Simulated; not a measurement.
Intended: F₅Sb, charge -1, doublet, geometry from GFN2-xTB (a state made from the parent by changing its charge; the spin is typed, not shown lowest) (all electrons, no relativity) (a gas-phase anion, which may not be bound at this level), R2SCAN/3-21G.

Here is a job for the program.
Input:
```yaml
crystal:
  periodic: [false, false, false]
  atoms:
    - {symbol: Sb, position_ang: [-0.14082778, 0.06892398, 0.18765744]}
    - {symbol: F, position_ang: [1.37299800, -0.81046783, 1.42071276]}
    - {symbol: F, position_ang: [-1.45490835, 0.85055641, -1.31156465]}
    - {symbol: F, position_ang: [0.98143243, 1.89186455, 0.13433258]}
    - {symbol: F, position_ang: [0.96184478, -0.47074637, -1.28168834]}
    - {symbol: F, position_ang: [-1.06334278, -1.85177597, -0.02518448]}
basis:
  gaussian:
    orbitals: 3-21G.json
hamiltonian:
  xc: r2sacn
total_charge: -1
magnetization: {spin_polarized: true, initial_magnetization: 1}
```
The basis file holds 3-21G in the JSON format of the Basis Set Exchange.

What the program printed (banner, timings and long lists left out):

```
Error: YAML parse error: error: line 14 column 7: hamiltonian.xc: unknown variant `r2sacn`, expected one of `lda`, `lda-pw`, `pw92`, `pbe`, `pbesol`, `rpbe`, `revpbe`, `blyp`, `pbe0`, `revpbe0`, `b3lyp`, `b3lyp5`, `hse06`, `wpbeh`, `hiss`, `lc_wpbe`, `cam_b3lyp`, `hf`, `r2scan`, `r2scanh`, `r2scan0`, `r2scan50`
  --> <input>:14:7
   |
12 |     orbitals: 3-21G.json
13 | hamiltonian:
14 |   xc: r2sacn
   |       ^ hamiltonian.xc: unknown variant `r2sacn`, expected one of `lda`, `lda-pw`, `pw92`, `pbe`, `pbesol`, `rpbe`, `revpbe`, `blyp`, `pbe0`, `revpbe0`, `b3lyp`, `b3lyp5`, `hse06`, `wpbeh`, `hiss`, `lc_wpbe`, `cam_b3lyp`, `hf`, `r2scan`, `r2scanh`, `r2scan0`, `r2scan50`
15 | total_charge: -1
16 | magnetization: {spin_polarized: true, initial_magnetization: 1}
   |
```

**Question.** Diagnose this run.

**Answer.** The functional is misspelt as r2sacn. The program stops before any SCF cycle: `Error: YAML parse error: error: line 14 column 7: hamiltonian.xc: unknown variant 'r2sacn', expected one of 'lda', 'lda-pw', 'pw92', 'pbe', 'pbesol', 'rpbe', 'revpbe', 'blyp', 'pbe0', 'revpbe0', 'b3lyp', 'b3lyp5', 'hse06', 'wpbeh', 'hiss', 'lc_wpbe', 'cam_b3ly`. Mend: type r2scan.
Input:
```diff
 hamiltonian:
-  xc: r2sacn
+  xc: r2scan
 total_charge: -1
```
The mended run converges to -6785.00129 Eh.
